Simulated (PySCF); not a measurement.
Job file and geometry (Å, from GFN2-xTB) of an NMR shielding run on `[H][As@OH14+]([H])(C)[AlH2-][O]CCC#C`, C5H12AlAsO, PySCF, GIAO PBE0/pcSseg-1 NMR shielding, non-relativistic, gas phase; density fitting, a coarse starting grid and PySCF grid level 2 are the driver's defaults:

```
$ OMP_NUM_THREADS=1 python probes_run.py task.json out

{"job": {"kind": "nmr", "xc": "PBE0", "basis": "pcSseg-1"}, "charge": 0, "multiplicity": 1}
C     -1.629171    -0.217412     1.983211
C     -2.193583     0.129028     0.983691
C     -2.803343     0.520833    -0.268992
C     -2.233054    -0.306146    -1.432655
O     -0.865326    -0.101539    -1.572263
Al     0.752591     0.215037    -1.580714
As     1.453776     0.083747     0.918999
C      3.400075     0.059240     0.724238
H     -1.218951    -0.517593     2.905004
H     -2.589846     1.577614    -0.450962
H     -3.885031     0.373608    -0.215097
H     -2.742009    -0.014919    -2.361328
H     -2.421532    -1.371186    -1.248011
H      1.657576    -1.014393    -1.900052
H      1.282620     1.638939    -1.887917
H      1.444057     0.149651     2.427327
H      1.266564    -1.394943     0.963094
H      3.814079     1.023323     1.023617
H      3.633783    -0.096141    -0.329477
H      3.871577    -0.726068     1.315252
```

**Question.** What does the program print?

**Answer.** 
```
coarse grid: 74432 points
cycle   1  E = -2750.0754380621  dE = -5.743e-02  |g| = 1.086e+00  |ddm| = 4.125e+00
cycle   2  E = -2749.7999372409  dE =  2.755e-01  |g| = 1.533e+00  |ddm| = 2.424e+00
cycle   3  E = -2750.2137198074  dE = -4.138e-01  |g| = 3.141e-01  |ddm| = 1.923e+00
cycle   4  E = -2750.2302998421  dE = -1.658e-02  |g| = 7.832e-02  |ddm| = 2.808e-01
cycle   5  E = -2750.2309833861  dE = -6.835e-04  |g| = 3.777e-02  |ddm| = 8.013e-02
cycle   6  E = -2750.2312939803  dE = -3.106e-04  |g| = 1.478e-02  |ddm| = 3.576e-02
cycle   7  E = -2750.2313437156  dE = -4.974e-05  |g| = 3.170e-03  |ddm| = 1.242e-02
cycle   8  E = -2750.2313463855  dE = -2.670e-06  |g| = 6.526e-04  |ddm| = 3.742e-03
final grid: 156680 points
cycle   9  E = -2750.2314442191  dE =  1.371e-08  |g| = 8.048e-04  |ddm| = 2.326e-03
cycle  10  E = -2750.2314439757  dE =  2.434e-07  |g| = 1.262e-03  |ddm| = 1.696e-03
cycle  11  E = -2750.2314443711  dE = -3.954e-07  |g| = 2.704e-04  |ddm| = 1.021e-03
cycle  12  E = -2750.2314443891  dE = -1.801e-08  |g| = 2.704e-05  |ddm| = 2.194e-04
cycle  13  E = -2750.2314443893  dE = -1.919e-10  |g| = 5.393e-06  |ddm| = 2.629e-05
converged SCF energy = -2750.2314443893

GIAO shielding tensors (ppm)
atom      isotropic    diamagn.    paramagn.     s11        s22        s33       span
  0 C      112.060     259.901    -147.841     35.456     46.883    253.841    218.385
  1 C       90.524     266.907    -176.383     -8.832     -2.575    282.978    291.810
  2 C      159.188     253.121     -93.933    144.950    159.850    172.764     27.815
  3 C      118.721     239.033    -120.312     93.956    109.477    152.730     58.774
  4 O      285.074     403.861    -118.786    235.279    271.564    348.379    113.101
  5 Al     446.800     797.444    -350.644    404.185    447.224    488.990     84.805
  6 As    1731.205    2883.088   -1151.883   1552.036   1711.269   1930.310    378.274
  7 C      190.388     248.081     -57.692    182.132    192.909    196.124     13.992
  8 H       30.526      35.524      -4.999     23.758     28.397     39.422     15.665
  9 H       28.990      30.450      -1.460     25.692     27.228     34.049      8.357
 10 H       29.461      25.777       3.684     24.076     27.729     36.579     12.504
 11 H       27.285      26.922       0.363     21.833     26.780     33.242     11.408
 12 H       27.117      29.065      -1.947     22.674     26.071     32.608      9.934
 13 H       27.224      31.673      -4.449     23.320     26.743     31.608      8.288
 14 H       27.190      30.866      -3.676     23.561     25.596     32.414      8.853
 15 H       27.600      32.927      -5.326     19.546     24.753     38.502     18.956
 16 H       27.984      34.750      -6.767     21.569     23.767     38.615     17.045
 17 H       31.073      28.806       2.267     25.446     27.850     39.923     14.477
 18 H       30.413      29.850       0.562     23.920     28.849     38.469     14.549
 19 H       30.373      28.156       2.217     23.816     27.695     39.607     15.792
```

Relativistic effects, spin–orbit coupling among them, are left out; they matter for As and for the light atoms bonded to it.

Size and cost of the density-fitted run: 227 basis functions, 60 s wall time on 1 thread of an Arm Neoverse V1, shared host; peak memory 1.1 GiB.
